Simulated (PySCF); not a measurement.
Compound: C₃H₁₀Si₂.
Atom-mapped SMILES: `[CH3:1][SiH:2]1[CH2:3][SiH2:4][CH2:5]1`

Cartesian coordinates in Å at the GFN2-xTB level; atoms count from 1:
```xyz
15
C3H10Si2 angstrom
C      2.1306   -0.2996   -0.5367
Si     0.6257   -0.3420    0.6167
C     -0.9264   -1.1682   -0.1589
Si    -1.8814    0.4947   -0.1992
C     -0.3685    1.3025    0.6595
H      2.5478   -1.2922   -0.6729
H      1.8616    0.0846   -1.5158
H      2.9150    0.3342   -0.1355
H      1.0104   -0.8658    1.9364
H     -1.3866   -1.9238    0.4720
H     -0.7707   -1.6315   -1.1297
H     -3.1189    0.5138    0.5848
H     -2.1472    1.0024   -1.5485
H     -0.5753    1.6678    1.6618
H      0.0793    2.1311    0.1168
```

Lines to be assigned: C 1s: 289.15 (area 2), 289.97 (area 1) eV; Si 1s: 1845.94 (area 1), 1845.99 (area 1) eV; Si 2p3/2: 106.14 (area 1), 106.22 (area 1) eV.

Method used: delta-SCF UKS SCAN, pcX-2 on the ionised atom, pcseg-1 elsewhere, spin-free X2C (PySCF 2.14.0). Isolated species at its GFN2-xTB geometry, gas phase.

Q: Which carbon gives which C 1s line?

A: 289.15 eV: C3/C5 (sp3 carbon bound to silicon); 289.97 eV: C1 (Si-methyl carbon). Lowest listed C 1s: C3/C5, bonded to 2 H and 2 Si. Highest, 0.82 eV above it: C1, bonded to 3 H and Si. Summing the Pauling electronegativity differences to the bonded atoms, each weighted by its formal bond order, gives -2.00 for the lowest site and -1.70 for the highest.

Bonded neighbours of each site: C1: 3 H and Si; Si2: 3 C and H; C3/C5: 2 H and 2 Si; Si4: 2 C and 2 H.

Q: Which photon energy gives electrons from Si 2p3/2 of Si4 a kinetic energy of 150 eV, and what is their de Broglie wavelength?

A: hν = 106.22 + 150 = 256.22 eV, recoil neglected; λ = 12.264 Å/√(E/eV) = 1.00 Å.

The first atom of each set that the bonding makes equivalent was ionised and stands for the set. 2p3/2 and 2p1/2 are the ΔSCF energy of one spin-free 2p hole plus the eigenvalues of a spin–orbit and ligand-field matrix of the shell. 2p1/2 minus 2p3/2 (ligand field included): Si 0.62 eV.

Hardware: one thread, Arm Neoverse V1 (shared host). Cost: 59 s.
